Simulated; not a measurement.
Reactions of `CCOc1ccccc1`.

Isolated molecules relaxed with PBE0-D4/def2-TZVP; ΔE leaves out vibrations. CBS: MP2 limit from def2 TZ/QZ plus the TZ coupled-cluster correction, frozen cores. This one scheme is used for every species, atoms too. For atomizations the MP2-based limit and the directly extrapolated one differ by several kJ/mol either way, and by 10 to 25 for some Ge, Se and Sn compounds, so smaller differences from it don't rank the levels. Functionals use def2-TZVPP. No spin–orbit coupling; open shells (•) take unrestricted orbitals. Spin–orbit coupling would lower the free atoms: a little for C, O. Bonds to Br, Ge are less sure, by a few kJ/mol each and by 10 to 20 or more in all where they break to atoms, as the def2 sets lack core-valence functions. Scalar relativity is left out up to krypton. Each species was taken in one conformer, which may not be the lowest.

```
                                                      reaction  PBE-D4 (eV)  B2PLYP (eV)  CCSD(T)/CBS(def2) (eV)
             `CCOc1ccccc1` + `C=COC` → `C=COCC` + `COc1ccccc1`         0.01         0.01                    0.01
         `CCOc1ccccc1` + `C=C(N)O` → `C=C(O)NC` + `COc1ccccc1`         0.35         0.37                    0.39
                  `CCOc1ccccc1` + CH₃SH → `CSc1ccccc1` + `CCO`        -0.16        -0.13                   -0.19
                             `CCOc1ccccc1` → 8 C• + 10 H• + O•        92.06        88.39                   88.84
                       `CCOc1ccccc1` + H₂ → `COc1ccccc1` + CH₄        -0.56        -0.63                   -0.56
               `CCOc1ccccc1` + `CCSS` → `CCSSCC` + `Oc1ccccc1`        -0.44        -0.37                   -0.42
                           `CCOc1ccccc1` → `Oc1ccccc1` + `C=C`         0.88         0.72                    0.78
                             `CCOc1ccccc1` → `Cc1cc(C)cc(O)c1`        -0.54        -0.48                   -0.52
`CCOc1ccccc1` + `B[NH][GeH3]` → `B[N]([GeH3])CC` + `Oc1ccccc1`        -0.08        -0.02                   -0.09
                    `CCOc1ccccc1` + HBr → `Brc1ccccc1` + `CCO`         0.08         0.03                    0.02
```

Largest T1 diagnostic: 0.013, for `B[NH][GeH3]`.

Wall-clock times of runs on species here (2 to 19 atoms): PBE0-D4/def2-TZVPP single point (20 runs), 0.05 to 12 s each on 2 to 4 threads, plus one NVIDIA H100 GPU for 8 of the runs; PBE-D4/def2-TZVPP single point (20 runs), 0.1 to 10 s each on 2 to 4 threads, plus one NVIDIA H100 GPU for 8 of the runs; PBE0-D4/def2-TZVP relaxation (20 runs), 0.15 to 97 s each on 2 to 4 threads, plus one NVIDIA H100 GPU for 8 of the runs; PBE0-D4/def2-TZVP vibrational analysis (17 runs), 0.15 s to 4.5 min each on 2 to 4 threads, plus one NVIDIA H100 GPU for 5 of the runs. They ran on various AMD EPYC, Arm Neoverse and Intel Xeon processors (where recorded). Some hosts and some GPUs were shared, and the program was a development build.
